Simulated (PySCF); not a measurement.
Ga2(mu-AsH2)2(H)4 (As₂Ga₂H₈), SMILES [GaH2][AsH2].[GaH2][AsH2] (of the two monomers; the molecule is their bridged dimer), neutral, multiplicity 1.

Geometry optimised at PBE-D3(BJ)/def2-SVP. The isomer is the one that the SMILES or the coordinates give; other isomers of the formula were not compared.

Computed with PySCF with TDA-PBE/def2-SVPD.

Vertical excitations. Gas-phase values at a fixed geometry. State labels are in the subgroup C2.

Question: Give excitation energies, oscillator strengths and character. (The exact figures need the calculation; the answer reports its results.)

Answer: 
| state | symmetry | energy (eV) | λ (nm) | f | main pairs |
|---|---|---|---|---|---|
| S1 | B | 4.33 | 287 | 0.017 | HOMO→LUMO 81 %, HOMO→LUMO+1 18 % |
| S2 | B | 4.94 | 251 | 0.414 | HOMO→LUMO+1 69 %, HOMO→LUMO 14 % |
| S3 | A | 4.95 | 251 | 0.001 | HOMO−1→LUMO 81 %, HOMO−1→LUMO+1 15 % |
| S4 | A | 5.26 | 236 | 0.011 | HOMO→LUMO+2 57 %, HOMO−1→LUMO+1 36 % |
| S5 | A | 5.35 | 232 | 0.000 | HOMO→LUMO+2 38 %, HOMO−1→LUMO+1 32 %, HOMO→LUMO+4 14 %, HOMO−1→LUMO 7 % |
| S6 | B | 5.39 | 230 | 0.069 | HOMO→LUMO+3 92 % |
| T1 | B | 3.97 | 312 | 0 | HOMO→LUMO 92 % |
| T2 | B | 4.28 | 290 | 0 | HOMO→LUMO+1 92 % |
Triplets are in the Tamm–Dancoff approximation.
